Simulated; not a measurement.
Results of a calculation; reference values are marked as such.
All-electron atom: Br3.5+ in [Ar] 3d10 4s2 4p(up 0.75, down 0.75) (fractional occupations, a model configuration). Code: a radial shooting solver on a logarithmic mesh with Libxc functionals. Model: scalar-relativistic Kohn-Sham, r2SCAN, spin-polarised, spherical densities, finite nucleus; meta-GGA in the generalised Kohn-Sham scheme; Fermi nuclear charge, rms radius 4.1629 fm.

Unscreened Slater integrals over Kohn-Sham orbitals (hartree). They are taken over the spin-up orbitals.

\begin{tabular}{lr}
integral & value \\ \hline
F0(4p,4p) & 0.52261 \\
F2(4p,4p) & 0.27940 \\
F0(4p,4s) & 0.55115 \\
G1(4p,4s) & 0.37467 \\
F0(4p,3d) & 0.67116 \\
F2(4p,3d) & 0.15091 \\
G1(4p,3d) & 0.052108 \\
G3(4p,3d) & 0.048285 \\
F0(4s,4s) & 0.58628 \\
F0(4s,3d) & 0.74184 \\
G2(4s,3d) & 0.066906 \\
F0(3d,3d) & 1.5652 \\
F2(3d,3d) & 0.75023 \\
F4(3d,3d) & 0.47217 \\
\end{tabular}

Derived for the open shells (J is the average intra-shell exchange parameter used in DFT+U). 4p: J = F2/5 = 0.05588 hartree.

The calculation behind this took 0.16 s on one thread (processor not recorded).
